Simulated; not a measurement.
The gallium ion Ga4+, configuration [Ar] 3d9.

Method: Dirac Kohn-Sham, BLYP, spin-unpolarised, spherical densities, finite nucleus; open shells fill j = l - 1/2 first; Fermi nuclear charge, rms radius 3.9973 fm; computed with a radial shooting solver on a logarithmic mesh with Libxc functionals.

Energy parts (eV):
part                       energy
total                  -52787.641
kinetic                 53842.122
electron-nucleus      -125789.414
Hartree                 21181.726
exchange-correlation    -2022.075

Orbitals (lengths in bohr, moments of r in powers of bohr; <r^-3> diverges for s and p1/2):
| orbital | occ. | eigenvalue (eV) | <r^-3> |
|---|---|---|---|
| 1s1/2 | 2 | -10289.38 | - |
| 2s1/2 | 2 | -1321.667 | - |
| 2p1/2 | 2 | -1177.096 | - |
| 2p3/2 | 4 | -1149.415 | 861.2 |
| 3s1/2 | 2 | -205.7348 | - |
| 3p1/2 | 2 | -158.8307 | - |
| 3p3/2 | 4 | -155.1140 | 116.5 |
| 3d3/2 | 4 | -75.9507 | 13.06 |
| 3d5/2 | 5 | -75.4414 | 12.72 |
| 4s1/2 | 0 | -51.4326 | - |
| 4p1/2 | 0 | -41.0051 | - |
| 4p3/2 | 0 | -40.5871 | 13.24 |

The highest occupied level is 3d5/2 at -75.441 eV. Summed over all electrons, <r^2> = 10.80 bohr^2, which gives a Langevin (diamagnetic) susceptibility term of -8.56 x 10^-6 cm^3/mol.

Cost: the calculation behind this needed 0.09 s of wall time on one thread (processor not recorded).
